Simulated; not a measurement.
Family: H-ended zinc-blende III-V and SiC nanodots of 26 atoms. All species are isolated molecules in the gas phase. Each species was relaxed from one start; no search for lower structures was made at this level. In the def2 sets, heavy atoms carry core potentials.

All values below come from PBE-D3(BJ)/def2-SVP.

```json
[
 {"species": "GaP", "vertical ionisation energy (Delta-SCF) (eV)": "7.32", "LUMO (eV)": "-2.05", "HOMO–LUMO gap (eV)": "3.88"},
 {"species": "InP (In13P13H30 nanodot)", "vertical ionisation energy (Delta-SCF) (eV)": "7.07", "LUMO (eV)": "-2.50", "HOMO–LUMO gap (eV)": "3.28"},
 {"species": "AlAs (Al13As13H30 nanodot)", "vertical ionisation energy (Delta-SCF) (eV)": "7.49", "LUMO (eV)": "-2.41", "HOMO–LUMO gap (eV)": "3.73"},
 {"species": "BP (B13P13H30 nanodot)", "vertical ionisation energy (Delta-SCF) (eV)": "7.49", "LUMO (eV)": "-1.62", "HOMO–LUMO gap (eV)": "4.24"},
 {"species": "AlN (Al13N13H30 nanodot)", "vertical ionisation energy (Delta-SCF) (eV)": "7.60", "LUMO (eV)": "-1.47", "HOMO–LUMO gap (eV)": "4.45"},
 {"species": "GaN (Ga13N13H30 nanodot)", "vertical ionisation energy (Delta-SCF) (eV)": "7.48", "LUMO (eV)": "-1.43", "HOMO–LUMO gap (eV)": "4.43"},
 {"species": "BN", "vertical ionisation energy (Delta-SCF) (eV)": "7.41", "LUMO (eV)": "-1.10", "HOMO–LUMO gap (eV)": "4.32"},
 {"species": "SiC (C13Si13H30 nanodot)", "vertical ionisation energy (Delta-SCF) (eV)": "7.76", "LUMO (eV)": "-1.07", "HOMO–LUMO gap (eV)": "5.07"}
]
```
